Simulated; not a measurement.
Consider the ligand exchange at the Si–C bond: `N[SiH2]CS[SiH3]` + `O[SiH2][SiH3]` → `N[SiH2]O[SiH2][SiH3]` + `CS[SiH3]`.

Isolated molecules relaxed with PBE0-D4/def2-TZVP; ΔE leaves out vibrations. CCSD(T)/CBS adds triple-zeta CCSD(T) − MP2 to the extrapolated MP2 energy (def2 sets, frozen cores). Functionals use def2-TZVPP. B3LYP here is the variant with VWN-RPA as its local correlation; programs differ in this. Each species was taken in one conformer, which may not be the lowest.

```tsv
level	ΔE (kcal/mol)	difference from CCSD(T)/CBS
PBE0-D4	-29.8	1.3
ωB97X-V	-31.5	-0.4
B2PLYP	-32.0	-0.9
r2SCAN	-31.2	-0.1
B3LYP	-31.8	-0.7
MP2/def2-TZVPP	-31.1	0.0
CCSD/def2-TZVPP	-31.9	-0.8
MP2/def2-QZVPP	-31.1	0.0
HF/CBS(def2)	-36.1	-5.0
MP2/CBS(def2)	-31.0	0.1
CCSD(T)/CBS	-31.1	0
```

Largest T1 diagnostic among the species: 0.012.

From PBE to PBE0 (25 % exact exchange), in def2-TZVPP and without D4, ΔE moves by −1.3 kcal/mol. In def2-TZVPP, CCSD(T) changes the Hartree–Fock value by +4.5 kcal/mol (the triples alone add +0.7 kcal/mol) and MP2 changes it by +4.7 kcal/mol.

CCSD(T)/CBS has its own doubt, a few kJ/mol and more with outer-core shells, so smaller differences from it don't rank the levels.

Wall times of runs on species here (9 to 14 atoms): PBE0-D4/def2-TZVPP single point (4 runs), 1.2 to 2.6 s each on 2 to 4 threads, plus one NVIDIA H100 GPU for 2 of the runs; PBE0-D4/def2-TZVP vibrational analysis (2 runs), 39 to 80 s each on 2 to 4 threads. They ran on AMD EPYC 7R13 or Arm Neoverse V2. The hosts and some GPUs were shared, and the program was a development build.
